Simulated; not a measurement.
Correlation energies from several functionals, in hartree. Species: Yb+ [Xe] 4f14 6s1; Ga2+ [Ar] 3d10 4s1; Sb4+ [Kr] 4d10 5s1. All-electron calculation, non-relativistic Kohn-Sham, r2SCAN, spin-polarised, spherical densities, point nucleus; meta-GGA in the generalised Kohn-Sham scheme. Program: a radial shooting solver on a logarithmic mesh with Libxc functionals. Every spin shell is full or empty, so the densities are truly spherical. Functionals are evaluated on that one density, not self-consistently.

functional      Yb+     Ga2+     Sb4+
PW92        -7.0718  -2.6629  -4.6719
PZ          -7.0749  -2.6581  -4.6699
Wigner      -3.7061  -1.5305  -2.5225
Chachiyo    -6.9909  -2.6232  -4.6129
PBEsol      -4.6091  -1.6074  -2.9299
PW91        -4.4137  -1.5273  -2.8068
OP (B88)    -3.6268  -1.3730  -2.3924
TPSS        -4.1048  -1.4067  -2.5940
revTPSS     -4.1415  -1.4270  -2.6209
SCAN        -4.1674  -1.4126  -2.5725
Tao-Mo      -4.0089  -1.3412  -2.5078

Timing: 3 timed runs behind this took 0.27 to 0.45 s of wall time each, on one thread (processor not recorded).
